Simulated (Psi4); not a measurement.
ClRb, charge +1, doublet, geometry from GFN2-xTB (such geometries of metal compounds can be far from the true shape) (a state made from the parent by changing its charge; the spin is typed, not shown lowest) (core potentials on Rb).

The Psi4 input:
```
memory 2 GB

molecule mol {
1 2
Rb   -0.000000   -0.000000   -1.025900
Cl    0.000000    0.000000    2.232841
}

set {
  basis def2-svpd
  reference uks
  scf_type pk
  puream true
  d_convergence 1e-8
  dft_radial_points 99
  dft_spherical_points 590
}

energy('b3lyp5')
print_variables()
```

What does this run give for the number of basis functions, <S^2>, nuclear repulsion energy?


```json
{
  "number_of_basis_functions": "54",
  "<S^2>": "0.752",
  "nuclear_repulsion_energy": "24.8452 Eh"
}
```

These values belong to the state on which the SCF converged, which isn't shown to be the lowest.

Roughly what does it cost on one core?

very roughly 11 core-seconds.
